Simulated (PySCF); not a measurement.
# Computed properties of C5H12Si, SMILES C[C@H]1CC[Si@@H]1C

C₅H₁₂Si, SMILES [C@H]1(C)CC[Si@@H]1C. Geometry: PBE0-D3(BJ)/def2-SVP. The structure was generated by enumeration; whether it is a known compound was not checked. One conformer was computed; it need not be the lowest. All values are computed for the isolated molecule unless a solvent is named; none is compared with measurement here.

**Structure.** All 48 harmonic modes at PBE0-D3(BJ)/def2-SVP (PySCF) are real, so it is a minimum. With heavy atoms numbered as in [CH3:1][C@H:2]1[CH2:3][CH2:4][Si@@H:5]1[CH3:6], the shortest bond between them is C1–C2 at 1.514 Å and the longest C2–Si5 at 1.904 Å.

**Vibrations.** The strongest infrared lines (harmonic, unscaled, degenerate partners summed) lie at 2194 cm⁻¹ (137 km/mol, H 97 %), 821 cm⁻¹ (91 km/mol, H 60 %, C 24 %, Si 16 %), 904 cm⁻¹ (80 km/mol, H 67 %, C 27 %). The softest mode is at 115 cm⁻¹ and the zero-point energy is 97.9 kcal/mol.

**Electronic structure.** PBE0/def2-TZVP (PySCF) places the frontier levels at -7.31 and 0.89 eV, a gap of 8.20 eV, and gives a dipole moment of 0.72 D. PBE/def2-TZVP (PySCF) at the same geometry gives -6.10 and 0.07 eV, so its gap is 2.03 eV narrower. An orbital gap is neither the optical nor the fundamental gap.

**Excitations.** TDA-B3LYP/def2-SVPD (PySCF) has S1 at 6.73 eV (184 nm, f = 0.005, weak); the most intense of the 6 singlets computed lies at 7.28 eV (f = 0.04). T1 (TDA) is at 6.41 eV, 0.32 eV under S1. TDA-PBE/def2-SVPD (PySCF) puts S1 at 6.25 eV. No vertical singlet excitation falls in the visible range (under 3.1 eV).

**NMR.** GIAO shifts at B3LYP/pcSseg-1 (PySCF) (non-relativistic, atoms alike by connectivity averaged): ¹³C from 1.2 to 33.8 ppm against TMS; ¹H from 0.6 to 4.7 ppm against TMS; ²⁹Si at 5.4 ppm against TMS.

**Solvation.** SMD-B3LYP/6-31G* (PySCF) gives 2.7 kcal/mol in water, -3.0 kcal/mol in benzene, -2.5 kcal/mol in ethylethanoate (1 M in both phases, gas-phase geometry); of these solvents benzene holds the molecule best.
